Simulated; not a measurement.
Program: an electronic-structure code. Geometries: PBE0-D4/def2-TZVP. ΔE: electronic, gas phase. CBS: MP2 limit from def2 TZ/QZ plus the TZ coupled-cluster correction, frozen cores. This one scheme is used for every species. DFT in def2-TZVPP. HSE06 is defined as in plane-wave codes. For Ge outer-core shells are correlated without core-valence functions, which leaves a few kJ/mol of doubt a bond. Scalar relativity is left out up to krypton. Each species was taken in one conformer, which may not be the lowest.

Reaction (substitution at a C–Al bond): `[OH][AlH][CH2][GeH3]` + NH₃ → `N[CH2][GeH3]` + `[OH][AlH2]`

`[OH][AlH][CH2][GeH3]`:

Z-matrix (Å, degrees):
```
C
Al 1 1.936
Ge 1 1.957 2 113.9
H 1 1.094 2 110.4 3 120.3
H 1 1.095 2 110.2 3 -120.4
O 2 1.698 1 116.7 3 -86.0
H 2 1.586 1 123.9 3 92.7
H 3 1.539 1 110.2 2 65.8
H 3 1.543 1 110.1 2 -53.4
H 3 1.540 1 111.4 2 -173.3
H 6 0.955 2 123.2 1 178.5
```

NH₃:

Cartesian coordinates in Å:
```
N 0.120 -0.204 0.153
H 0.215 -0.374 -0.841
H -0.871 -0.121 0.346
H 0.537 0.699 0.342
```

`N[CH2][GeH3]`:

Cartesian coordinates in Å:
```
N 0.548 -0.725 -1.238
C -0.117 -0.735 0.056
Ge -0.087 1.070 0.835
H 0.048 -0.144 -1.898
H 0.589 -1.656 -1.634
H -1.154 -1.100 0.047
H 0.442 -1.382 0.737
H -0.683 2.064 -0.183
H 1.352 1.496 1.159
H -0.937 1.113 2.119
```

`[OH][AlH2]`:

```xyz
5

O    -0.139   -1.038   -0.619
Al   -0.127    0.471    0.155
H     0.545   -1.695   -0.501
H     1.065    0.843    1.131
H    -1.344    1.421   -0.165
```

```csv
level,ΔE (kJ/mol),difference from CCSD(T)/CBS
BLYP-D4,100.1,-9.8
BHLYP-D4,104.5,-5.4
PBE,102.8,-7.1
r2SCAN,110.1,0.2
HSE06,104.8,-5.1
MP2/def2-SVP,97.6,-12.3
CCSD(T)/def2-SVP,91.3,-18.6
HF/def2-TZVPP,95.0,-14.9
SCS-MP2/def2-TZVPP,105.8,-4.1
SCS-MP2/def2-QZVPP,107.3,-2.6
CCSD(T)/CBS,109.9,0
```

Largest T1 diagnostic among the species: 0.012.

At CCSD(T), def2-SVP lies −18.6 kJ/mol from the extrapolated value and def2-TZVPP −2.3 kJ/mol. Leaving LDA and LC-ωPBE aside and taking each functional with its dispersion term where it has one, the values, not all of them listed here, spread over 10.7 kJ/mol, from BLYP-D4 to r2SCANh-D4.

CCSD(T)/CBS has its own doubt, a few kJ/mol and more with outer-core shells, so smaller differences from it don't rank the levels.

Wall times of runs on species here (4 to 11 atoms): BLYP-D4/def2-TZVPP single point (4 runs), 0.46 to 2.1 s each; LC-wPBE/def2-TZVPP single point (4 runs), 0.75 to 2.6 s each; CCSD(T)/def2-SVP single point (4 runs), 0.51 to 6.5 s each; PBE0-D4/def2-TZVP relaxation (4 runs), 2.4 s to 2.3 min each; MP2/def2-QZVPP single point (2 runs), 22 s each; PBE0-D4/def2-TZVP vibrational analysis (4 runs), 7.5 s to 2.1 min each. They ran on 2 to 4 threads of various AMD EPYC, Arm Neoverse and Intel Xeon processors (where recorded). Some hosts were shared, so the times are rough. The program was a development build.
